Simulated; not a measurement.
Coulomb parameter of the 4d shell of neutral rhodium in the model configuration [Kr] 4d6.5 5s1 5p1.5, as a second difference U = [E(n + 0.5) + E(n - 0.5) - 2 E(n)] / (0.5)^2 with all orbitals relaxed. "Bare": the charge of the atom changes with n. "Screened": the 5p shell takes up the change at fixed total charge, which measures U(4d,4d) + U(5p,5p) - 2 U(4d,5p). Method: scalar-relativistic Kohn-Sham, PBEsol, spin-unpolarised, spherical densities, finite nucleus; Fermi nuclear charge, rms radius 4.4945 fm; computed with a radial shooting solver on a logarithmic mesh with Libxc functionals. Estimate both.

Answer. U(bare) = 9.923 eV, U(screened by 5p) = 3.182 eV, against the Slater integral F0(4d,4d) = 17.022 eV with frozen orbitals. The step up makes a negative ion, whose loosely bound charge lowers the bare value.

Timing: 5 timed runs behind this took 0.1 to 0.11 s of wall time each (median 0.1 s), on one thread (processor not recorded).
